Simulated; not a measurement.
The numbers below are computed, except where a source is named.
Question: These are the eigenvalues of the occupied orbitals of an atom or ion with whole-number occupations (Ry). Level of theory: scalar-relativistic Kohn-Sham, BLYP, spin-polarised, spherical densities, finite nucleus; Fermi nuclear charge, rms radius of each element as measured or else 0.836 A^(1/3) + 0.57 fm (a radial shooting solver on a logarithmic mesh with Libxc functionals).

| orbital | eigenvalue |
|---|---|
| 1s up | -8758.655 |
| 1s down | -8758.645 |
| 2s up | -1652.751 |
| 2s down | -1652.746 |
| 2p up | -1370.682 |
| 2p down | -1370.675 |
| 3s up | -426.3033 |
| 3s down | -426.2973 |
| 3p up | -348.1660 |
| 3p down | -348.1595 |
| 3d up | -281.2414 |
| 3d down | -281.2352 |
| 4s up | -116.6819 |
| 4s down | -116.6724 |
| 4p up | -91.14074 |
| 4p down | -91.13076 |
| 4d up | -65.75153 |
| 4d down | -65.74069 |
| 4f up | -39.00007 |
| 4f down | -38.98890 |
| 5s up | -33.57262 |
| 5s down | -33.54906 |
| 5p up | -25.53874 |
| 5p down | -25.51510 |
| 5d up | -17.09442 |
| 5d down | -17.05979 |
| 6s up | -12.16434 |
| 6s down | -12.02688 |
| 6p up | -9.75322 |
| 6p down | -9.59920 |

Which element is it, and in what charge state? The configuration may be excited. Open shells, if any, are filled with parallel spins first.

Answer: Z = 93, neptunium, charge +9: Np9+ in [Hg] 6p4. The list shows which subshells hold electrons but not how many an open one holds; the 1s level, -4379.3 hartree, gives Z - s = 93.6 by -(Z - s)^2/2, which with screening and relativity narrows Z to a few neighbours, and the depths of the outer levels then fix element, charge and occupations together.

The run behind this took 0.33 s (wall time) on one thread (processor not recorded).
